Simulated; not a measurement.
Reaction (ligand exchange at the Si–Se bond): `C[SiH2][Se]C=O` + `[NH2][ZnH]` → `C[SiH2][NH][ZnH]` + `O=C[SeH]`

Gas-phase electronic energies from the program, PBE0-D4/def2-TZVP geometries. CCSD(T)/CBS is the MP2 limit (def2-TZVPP, def2-QZVPP) plus CCSD(T) − MP2 in def2-TZVPP, frozen cores. Functionals use def2-TZVPP. B3LYP here is the variant with VWN-RPA as its local correlation; programs differ in this. For Se outer-core shells are correlated without core-valence functions, which leaves a few kJ/mol of doubt a bond. Scalar relativity is left out up to krypton. One conformer a species, not always the lowest.

| level | ΔE (kJ/mol) | difference from CCSD(T)/CBS |
| --- | --- | --- |
| PBE-D4 | 7.9 | 9.0 |
| r2SCAN-D4 | -1.0 | 0.1 |
| PBE0-D4 | 3.6 | 4.7 |
| B3LYP-D4 | -4.4 | -3.3 |
| ωB97X-V | -4.9 | -3.8 |
| ωB97M-V | -4.5 | -3.4 |
| B2PLYP | -4.5 | -3.4 |
| PBE | 8.3 | 9.4 |
| r2SCAN | -1.0 | 0.1 |
| PBE0 | 3.8 | 4.9 |
| B3LYP | -3.8 | -2.7 |
| HF/def2-TZVPP | -17.3 | -16.2 |
| MP2/def2-TZVPP | -3.4 | -2.3 |
| SCS-MP2/def2-TZVPP | -8.4 | -7.3 |
| CCSD/def2-TZVPP | -10.1 | -9.0 |
| CCSD(T)/def2-TZVPP | -7.4 | -6.3 |
| HF/def2-QZVPP | -18.1 | -17.0 |
| MP2/def2-QZVPP | 0.0 | 1.1 |
| SCS-MP2/def2-QZVPP | -5.2 | -4.1 |
| HF/CBS(def2) | -18.2 | -17.1 |
| MP2/CBS(def2) | 3.0 | 4.1 |
| CCSD/CBS(def2) | -3.7 | -2.6 |
| CCSD(T)/CBS | -1.1 | 0 |

Largest T1 diagnostic among the species: 0.016.

In def2-TZVPP, CCSD(T) changes the Hartree–Fock value by +9.9 kJ/mol (the triples alone add +2.6 kJ/mol) and MP2 changes it by +13.9 kJ/mol. From PBE to PBE0 (25 % exact exchange), in def2-TZVPP and without D4, ΔE moves by −4.6 kJ/mol.

CCSD(T)/CBS has its own doubt, a few kJ/mol and more with outer-core shells, so smaller differences from it don't rank the levels.

Wall times of runs on species here (5 to 11 atoms): PBE-D4/def2-TZVPP single point (4 runs), 1.3 to 3.2 s each; B3LYP-D4/def2-TZVPP single point (4 runs), 1.8 to 7 s each; B97M-V/def2-TZVPP single point (3 runs), 3.5 to 10 s each; wB97M-V/def2-TZVPP single point (4 runs), 4.8 to 15 s each; PBE0-D4/def2-TZVP relaxation (4 runs), 9 to 52 s each; CCSD(T)/def2-TZVPP single point (2 runs), 36 s to 5.9 min each. They ran on 2 to 4 threads of various Arm Neoverse and Intel Xeon processors (where recorded). Some hosts were shared, and the program was a development build.
